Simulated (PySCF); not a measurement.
Two-component Hartree-Fock for Th⁵⁵⁺ (thorium, charge +55)

Start: [Ar] 3d10 4s2 4p5; 4p1/2 filled at m_j = -1/2, +1/2; 4p3/2 filled at m_j = -1/2, +1/2, +3/2. Calculated with PySCF 2.14 in an even-tempered Gaussian basis (16 s from 8.9 bohr⁻², ratio 2.8; 14 p from 12 bohr⁻², ratio 2.8; 8 d from 21 bohr⁻², ratio 2.8; 4 f from 52 bohr⁻², ratio 3): generalised Hartree-Fock with the X2C-1e Hamiltonian and a Gaussian nucleus; one run each with spin-orbit coupling (SO) switched off, then screened by Boettger's factors.

```json
{"spinor shell": "1s1/2", "electrons": "2", "ε, spin-free (eV)": "-113426.5", "ε, screened SO (eV)": "-113354.4", "weight of nominal j (screened SO)": "1.000", "rms radius, screened SO (bohr)": "0.0158"}
{"spinor shell": "2s1/2", "electrons": "2", "ε, spin-free (eV)": "-23705.5", "ε, screened SO (eV)": "-23681.0", "weight of nominal j (screened SO)": "1.000", "rms radius, screened SO (bohr)": "0.0639"}
{"spinor shell": "2p1/2", "electrons": "2", "ε, spin-free (eV)": "-20389.5", "ε, screened SO (eV)": "-22915.8", "weight of nominal j (screened SO)": "1.000", "rms radius, screened SO (bohr)": "0.0536"}
{"spinor shell": "2p3/2", "electrons": "4", "ε, spin-free (eV)": "-20389.5", "ε, screened SO (eV)": "-19470.9", "weight of nominal j (screened SO)": "1.000", "rms radius, screened SO (bohr)": "0.0629"}
{"spinor shell": "3s1/2", "electrons": "2", "ε, spin-free (eV)": "-8182.7", "ε, screened SO (eV)": "-8173.2", "weight of nominal j (screened SO)": "1.000", "rms radius, screened SO (bohr)": "0.161"}
{"spinor shell": "3p1/2", "electrons": "2", "ε, spin-free (eV)": "-7233.9", "ε, screened SO (eV)": "-7837.3", "weight of nominal j (screened SO)": "1.000", "rms radius, screened SO (bohr)": "0.153"}
{"spinor shell": "3d3/2", "electrons": "4", "ε, spin-free (eV)": "-6391.5", "ε, screened SO (eV)": "-6489.6", "weight of nominal j (screened SO)": "1.000", "rms radius, screened SO (bohr)": "0.147"}
{"spinor shell": "3d5/2", "electrons": "6", "ε, spin-free (eV)": "-6391.5", "ε, screened SO (eV)": "-6317.9", "weight of nominal j (screened SO)": "1.000", "rms radius, screened SO (bohr)": "0.151"}
{"spinor shell": "4s1/2", "electrons": "2", "ε, spin-free (eV)": "-3854.1", "ε, screened SO (eV)": "-3850.9", "weight of nominal j (screened SO)": "1.000", "rms radius, screened SO (bohr)": "0.337"}
{"spinor shell": "4p1/2", "electrons": "2", "ε, spin-free (eV)": "-3516.5", "ε, screened SO (eV)": "-3711.1", "weight of nominal j (screened SO)": "1.000", "rms radius, screened SO (bohr)": "0.327"}
{"spinor shell": "4p3/2", "electrons": "3", "ε, spin-free (eV)": "-3516.5", "ε, screened SO (eV)": "-3441.7", "weight of nominal j (screened SO)": "1.000", "rms radius, screened SO (bohr)": "0.348"}
```

(1) Where does 3p3/2 lie, and what is the 3p spin-orbit splitting (screened SO)?

```tsv
quantity	spin-free	screened SO
E (hartree)	-24064.14149	-24139.40797
M_J	3/2	3/2
⟨J²⟩	3.750	3.750
⟨L²⟩	2.000	2.164
⟨S²⟩	0.750	0.914
```

Each row is a mean over spinors that exchange with the open shell spreads, by up to 16.426 eV (4s1/2).

Breit and QED terms are absent; they matter most for the inner s and p1/2 levels.

Densities and radii are taken from the X2C orbitals without a picture-change correction, which distorts them close to the nucleus.

Without spin-orbit coupling the j labels of p, d and f shells carry no meaning; the spin-free column gives the mean over the occupied spinors of each nl shell.

Results:

(1) At -7005.7 eV, 831.57 eV above 3p1/2.
